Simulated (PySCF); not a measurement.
How methods differ on the ionisation energy of Pa⁶⁹⁺

Pa⁶⁹⁺ [Ar] 3d4 (5D) → Pa⁷⁰⁺ [Ar] 3d3 (4F), as a difference of total energies. Computed with PySCF 2.14 in an uncontracted even-tempered set (17 s from 22 bohr⁻², ratio 2.5; 13 p from 29 bohr⁻², ratio 2.5; 7 d from 29 bohr⁻², ratio 2.5; 4 f from 100 bohr⁻², ratio 2.7; 3 g from 160 bohr⁻², ratio 2.7), with scalar relativity by spin-free X2C-1e. Correlated levels: outer shells: [Ne] frozen; virtual orbitals above 40 to 60 times the deepest correlated orbital energy dropped. The calculations carry no spin-orbit coupling.

```csv
method,ionisation energy (eV)
UHF,8315.9
LDA,8313.1
PBE,8312.1
PBE0,8313.5
r2SCAN,8312.2
M06,8316.5
BHandHLYP,8314.7
MP2 (outer shells),8316.3
SCS-MP2 (outer shells),8315.8
```

Spin-orbit coupling is strong in these open shells (close to jj coupling). The scalar numbers leave it out and a first-order estimate fails, so it can dominate the gap to the real levels.

Breit and QED terms and the two-electron picture change are absent.

For comparison: 8410 ± 50 eV (theoretical estimate listed by NIST; NIST Atomic Spectra Database, ionization energies).
